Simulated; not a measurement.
Species: the astatine anion At-. Configuration: [Rn]. All-electron calculation, scalar-relativistic Kohn-Sham, LDA (Slater exchange, Perdew-Wang correlation), spin-polarised, spherical densities, point nucleus; Watson sphere of charge +1.07 and radius 4.74 bohr. Program: a radial shooting solver on a logarithmic mesh with Libxc functionals. Some entries of the table are withheld. Estimate them.

orbital,occ.,eigenvalue (Ry),<r> (bohr)
1s,2,(1),0.01529
2s,2,-1277.386,0.06431
2p,6,-1086.459,0.05884
3s,2,-311.5356,0.1660
3p,6,(2),0.1686
3d,10,-204.7127,0.1529
4s,2,-73.20907,0.3634
4p,6,-55.48079,0.3887
4d,10,-35.76624,(3)
4f,14,(4),0.4178
5s,2,-13.58633,0.7878
5p,6,-8.45455,0.8947
5d,10,-2.78427,(5)
6s,2,-1.33004,1.973
6p,6,-0.43094,2.808

Answer. 
(1) 1s eigenvalue (Ry): -7046.245
(2) 3p eigenvalue (Ry): -257.3952
(3) 4d <r> (bohr): 0.4066
(4) 4f eigenvalue (Ry): -14.18215
(5) 5d <r> (bohr): 1.125

Timing: the calculation behind this took 0.5 s of wall time on one thread (processor not recorded).
